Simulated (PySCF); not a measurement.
I$_{3}$Sn, doublet, planar geometry from GFN2-xTB of the parent cation, not relaxed for the neutral radical (such geometries of metal compounds can be far from the true shape) (a state made from the parent by changing its charge; the spin is typed, not shown lowest) (all electrons, no relativity).

The PySCF input:
```python
from pyscf import gto, scf

mol = gto.Mole()
mol.atom = '''
    Sn   -0.00000000   -0.00000000    0.00000000
    I     2.54921936   -0.48031660   -0.78531655
    I    -0.97830543   -1.19066434    2.22961485
    I    -1.57091393    1.67098094   -1.44429830
'''
mol.basis = 'sto-3g'
mol.spin = 1
mol.verbose = 3
mol.build()

mf = scf.UHF(mol)
mf.kernel()
```

**Question.** What is the computed number of basis functions (PySCF with HF/STO-3G)?

**Answer.** 108

**Question.** Estimate the nuclear repulsion energy that HF/STO-3G returns for this input.

**Answer.** 2502.1140 Eh

**Question.** Predict the dipole moment from HF/STO-3G.

**Answer.** 0.00 D (the three bond dipoles cancel in this planar threefold geometry; a pyramidal radical would have a dipole)

The dipole moment belongs to the state on which the SCF converged, which isn't shown to be the lowest. The other two values don't depend on the state.
